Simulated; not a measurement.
Reactions of CH$_{6}$BNOS, SMILES `COB(N)S`.

Isolated molecules relaxed with PBE0-D4/def2-TZVP; ΔE leaves out vibrations. CBS: MP2 limit from def2 TZ/QZ plus the TZ coupled-cluster correction, frozen cores. This one scheme is used for every species, atoms too. No spin–orbit coupling; open shells (•) take unrestricted orbitals. Spin–orbit coupling would lower the free atoms: a little for B, C, O, S. For Br outer-core shells are correlated without core-valence functions, so the limit isn't a true one: a few kJ/mol of doubt a bond, and 10 to 20 or more in all where bonds break to atoms. Scalar relativity is left out up to krypton. Each species was taken in one conformer, which may not be the lowest.

(1) Order these by ΔE at CCSD(T)/CBS, lowest first. (An estimate is asked.)
A. `COB(N)S` + H₂S → `NB(S)S` + CH₃OH
B. `COB(N)S` → B• + C• + 6 H• + N• + O• + S•
C. `COB(N)S` + CH₃OH → `COB(N)OC` + H₂S
D. `COB(N)S` + HBr → `COB(S)Br` + NH₃
E. `COB(N)S` + H₂ → `COBS` + NH₃
F. `COB(N)S` + NH₃ → `NB(N)S` + CH₃OH
G. `COB(N)S` → `N[B]S`• + `C[O]`•
H. `COB(N)S` + NH₃ → `COB(N)N` + H₂S

Largest T1 diagnostic: 0.019, for `C[O]`•.

Answers

(1) C (-60.9 kJ/mol), H (-21.1 kJ/mol), D (+12.1 kJ/mol), F (+31.2 kJ/mol), A (+51.8 kJ/mol), E (+67.8 kJ/mol), G (+570.1 kJ/mol), B (+4222.3 kJ/mol).

Wall times of runs on species here (2 to 14 atoms): PBE0-D4/def2-TZVP relaxation (14 runs), 0.15 to 76 s each; PBE0-D4/def2-TZVP vibrational analysis (13 runs), 0.15 s to 3 min each. They ran on 2 to 8 threads of various AMD EPYC and Arm Neoverse processors (where recorded). Some hosts were shared, so the times are rough. The program was a development build.
